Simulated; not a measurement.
Q: Charge is removed step by step from the 6p level of the plutonium ion Pu+, starting from [Rn] 5f6 7s1. All-electron calculation, non-relativistic Kohn-Sham, PBE, spin-unpolarised, spherical densities, point nucleus; relativity is left out, which matters for an element this heavy. Program: a radial shooting solver on a logarithmic mesh with Libxc functionals. At the starting occupation the eigenvalue is -26.578 eV. Estimate the energy to remove one whole electron from this level, the eigenvalue at the end, and how far E(n) bends from a straight line.

A: Delta-SCF 31.705 eV; final eigenvalue -36.965 eV; the deviation from the straight line is -1.299 eV at 0.5 electron removed, the largest on the grid computed. Slater's transition state (half an electron removed) gives 31.673 eV. Integrating minus the eigenvalue over the occupation (Janak's theorem) gives 31.705 eV. The mean slope of the eigenvalue, de/dn, is 10.4 eV per electron.

Time and hardware: 9 timed runs behind this took 0.16 to 0.17 s of wall time each (median 0.16 s), on one thread (processor not recorded).
